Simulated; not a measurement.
A set of 12 reactions (redistribution), with CCSD(T)/CBS values in kJ/mol:

| reaction | ΔE |
| --- | --- |
| `N=C[SiH](N)N` + `C[CH2][SnH3]` → `C[SiH](N)N` + `N=C[CH2][SnH3]` | -42.7 |
| `C[SiH2]CBr` + `N[Si](O)(F)Br` → `BrC[SiH2]Br` + `C[Si](N)(O)F` | -9.6 |
| `N[SiH2]O[Si](N)(O)O` + `FC1(F)C[SiH2]1` → `N[SiH2]O[SiH](N)O` + `OC1[SiH2]C1(F)F` | 234.0 |
| `S[SiH](S)Cl` + `BOB` → `BO[SiH](S)Cl` + `BS` | -25.3 |
| `C[SiH]([AlH2])N[SiH3]` + `O=C(S)O[SiH3]` → `C[SiH]([AlH2])O[SiH3]` + `O=C(S)N[SiH3]` | -46.9 |
| `[SiH3]O[SiH2][SiH3]` + `C#C[SiH2][GeH3]` → `[SiH3][SiH2][SiH2][GeH3]` + `C#CO[SiH3]` | 213.2 |
| `N[SiH2]C=O` + `N[SiH](F)[O][SnH3]` → `N[SiH2]O[SiH](N)F` + `O=[CH][SnH3]` | -70.8 |
| `[F][Sn]([F])([F])[O][SiH3]` + `O[SiH2][SiH2]S` → `[F][SnH]([F])[O][SiH3]` + `O[SiH](F)[SiH2]S` | -122.8 |
| `[CH3][GeH]([F])[Br]` + `BB` → `[F][GeH2][Br]` + `BBC` | 7.1 |
| `[CH3][Sn][Cl]` + `[CH3][AlH][CH2]Br` → `[Cl][Sn][Br]` + `C[CH2][AlH][CH3]` | -170.3 |
| `C#C[SiH](OC)OC` + `C[SiH](Cl)I` → `CO[SiH](I)OC` + `C#C[SiH](C)Cl` | -6.7 |
| `F[SiH](Cl)[NH][GeH3]` + `Cl[SiH2][S][GeH2][Cl]` → `Cl[SiH2][S][GeH3]` + `F[SiH](Cl)[NH][GeH2][Cl]` | -3.6 |

Gas-phase electronic energies from the program, PBE0-D4/def2-TZVP geometries. CBS: MP2 limit from def2 TZ/QZ plus the TZ coupled-cluster correction, frozen cores. This one scheme is used for every species. Functionals use def2-TZVPP. B3LYP here is the variant with VWN-RPA as its local correlation; programs differ in this. def2 core potentials past Kr. For Br, Ge, I, Sn outer-core shells are correlated without core-valence functions, which leaves a few kJ/mol of doubt a bond. Scalar relativity is left out up to krypton. Each species was taken in one conformer, which may not be the lowest. Close contacts that the SMILES don't draw, and that count in the energies: H···Al 2.00 Å in `C[SiH]([AlH2])N[SiH3]`.

(1) Give the mean, mean absolute and largest difference (level minus CCSD(T)/CBS, kJ/mol) for: r2SCAN-D4, PBE0-D4, ωB97X-V, ωB97M-V, B2PLYP, PBE, B3LYP, HF/def2-TZVPP, CCSD/def2-TZVPP, HF/def2-QZVPP, SCS-MP2/def2-QZVPP, HF/CBS(def2), MP2/CBS(def2), CCSD/CBS(def2). (Estimate.)

The largest T1 diagnostic in the set is 0.016, for `O=[CH][SnH3]` (customary mark 0.02).

CCSD(T)/CBS is a level of theory with its own doubt, and the functionals carry their triple-zeta basis error, so these figures describe this set and don't rank the functionals.

Answers

(1) The program gave:
```
             level  mean  mean absolute  largest
         r2SCAN-D4  -3.9            5.3    -17.9
           PBE0-D4  -4.6            6.7    -34.2
           ωB97X-V  -2.1            2.9    -15.0
           ωB97M-V  -1.5            2.8     -6.9
            B2PLYP  -2.6            2.8     -6.4
               PBE  -5.9            8.6    -42.8
             B3LYP  -5.0            5.2    -10.1
     HF/def2-TZVPP  -2.3            7.4    -27.0
   CCSD/def2-TZVPP  -0.8            2.2      6.0
     HF/def2-QZVPP  -2.0            7.7    -28.4
SCS-MP2/def2-QZVPP   1.0            2.3     14.0
      HF/CBS(def2)  -1.9            7.8    -28.6
     MP2/CBS(def2)   0.8            3.2     10.0
    CCSD/CBS(def2)  -0.2            1.7     -4.9
```

Wall times of runs on species here (3 to 15 atoms): PBE0-D4/def2-TZVPP single point (48 runs), 0.55 to 15 s each on 2 to 8 threads, plus one NVIDIA H100 GPU for 8 of the runs; B97M-V/def2-TZVPP single point (29 runs), 1.9 to 15 s each on 2 to 8 threads; wB97M-V/def2-TZVPP single point (48 runs), 2.1 to 20 s each on 2 to 8 threads, plus one NVIDIA H100 GPU for 8 of the runs; MP2/def2-QZVPP single point (46 runs), 3.2 to 44 s each on 2 to 8 threads, plus one NVIDIA H100 GPU for 9 of the runs; CCSD(T)/def2-QZVPP single point (2 runs), 12 to 71 s each on 2 to 4 threads; PBE0-D4/def2-TZVP vibrational analysis (29 runs), 8 s to 3.2 min each on 2 to 8 threads. They ran on various AMD EPYC, Arm Neoverse and Intel Xeon processors (where recorded). Some hosts and some GPUs were shared with other jobs. The program was a development build.
